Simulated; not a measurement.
Reaction (formal exchange of groups at the Si–C bond): `O/C=C(\Cl)[SiH2]O` + `COC(C)=N` → `CC(=N)O[SiH2]O` + `C/C(Cl)=C\O`

Computed with an electronic-structure code on PBE0-D4/def2-TZVP structures; ΔE is electronic, products minus reactants. CCSD(T)/CBS is the MP2 limit (def2-TZVPP, def2-QZVPP) plus CCSD(T) − MP2 in def2-TZVPP, frozen cores. Double bonds are as drawn, so ΔE can hold a change between cis and trans. Functionals use def2-TZVPP. One conformer a species, not always the lowest.

`O/C=C(\Cl)[SiH2]O`:

```xyz
11

O     1.718    2.142   -0.015
C     1.243    0.914   -0.221
C    -0.011    0.493   -0.020
Cl   -1.158    1.665    0.595
Si   -0.615   -1.223   -0.342
O    -1.049   -2.027    1.025
H     0.993    2.694    0.317
H     1.997    0.229   -0.593
H    -1.771   -1.145   -1.273
H     0.519   -1.973   -0.932
H    -1.864   -1.769    1.458
```

`COC(C)=N`:

Cartesian coordinates in Å:
```
C 1.619 -0.397 0.989
O 0.628 -0.693 0.018
C -0.348 0.216 -0.123
C -1.318 -0.219 -1.175
N -0.364 1.268 0.580
H 2.317 -1.232 0.964
H 2.128 0.538 0.750
H 1.171 -0.299 1.980
H -0.801 -0.345 -2.128
H -2.118 0.509 -1.293
H -1.747 -1.187 -0.908
H -1.167 1.841 0.346
```

`CC(=N)O[SiH2]O`:

Cartesian coordinates in Å:
```
C 0.658 -0.984 1.715
C 0.395 -0.276 0.428
N 1.237 0.106 -0.442
O -0.906 -0.040 0.225
Si -1.383 0.577 -1.271
O -0.655 1.992 -1.625
H 1.723 -1.147 1.871
H 0.139 -1.945 1.717
H 0.254 -0.397 2.542
H 2.185 -0.141 -0.183
H -2.824 0.848 -1.105
H -1.127 -0.484 -2.271
H 0.305 1.890 -1.600
```

`C/C(Cl)=C\O`:

Z-matrix (Å, degrees):
```
C
C 1 1.486
H 1 1.093 2 110.9
H 1 1.093 2 110.9 3 119.4
H 1 1.094 2 112.3 3 -120.3
Cl 2 1.736 1 114.7 3 -60.1
C 2 1.331 1 127.5 3 119.9
O 7 1.352 2 126.6 1 0.0
H 7 1.082 2 121.4 1 180.0
H 8 0.962 7 109.9 2 -0.1
```

(1) Is it downhill or uphill in electronic energy at CCSD(T)/CBS, and by how much? (Estimate.)

(2) What do these levels give: PBE-D4, PBE0-D4, ωB97M-V, B2PLYP, r2SCAN, HF/def2-TZVPP, MP2/def2-TZVPP, SCS-MP2/def2-TZVPP, CCSD/def2-TZVPP, CCSD(T)/def2-TZVPP, SCS-MP2/def2-QZVPP, MP2/CBS(def2)? (Best estimate.)

Largest T1 diagnostic among the species: 0.013.

Answers

(1) The calculation gave: Downhill: ΔE = -135.2 kJ/mol.

(2) The calculation gave: PBE-D4 -123.0, PBE0-D4 -129.0, ωB97M-V -134.5, B2PLYP -133.1, r2SCAN -130.7, HF/def2-TZVPP -136.5, MP2/def2-TZVPP -139.7, SCS-MP2/def2-TZVPP -137.7, CCSD/def2-TZVPP -137.5, CCSD(T)/def2-TZVPP -135.9, SCS-MP2/def2-QZVPP -137.4, MP2/CBS(def2) -139.0 kJ/mol.

From PBE to PBE0 (25 % exact exchange), in def2-TZVPP and without D4, ΔE moves by −6.2 kJ/mol.

Wall times of runs on species here (10 to 13 atoms): PBE0-D4/def2-TZVPP single point (4 runs), 2.3 to 4.1 s each on 2 to 4 threads, plus one NVIDIA H100 GPU for one of the runs; B97M-V/def2-TZVPP single point, 6 s on 4 threads; PBE0-D4/def2-TZVP relaxation (4 runs), 18 to 54 s each on 2 to 4 threads, plus one NVIDIA H100 GPU for one of the runs; PBE0-D4/def2-TZVP vibrational analysis, 2 min on 4 threads. They ran on various AMD EPYC, Arm Neoverse and Intel Xeon processors. The hosts and some GPUs were shared with other jobs. The program was a development build.
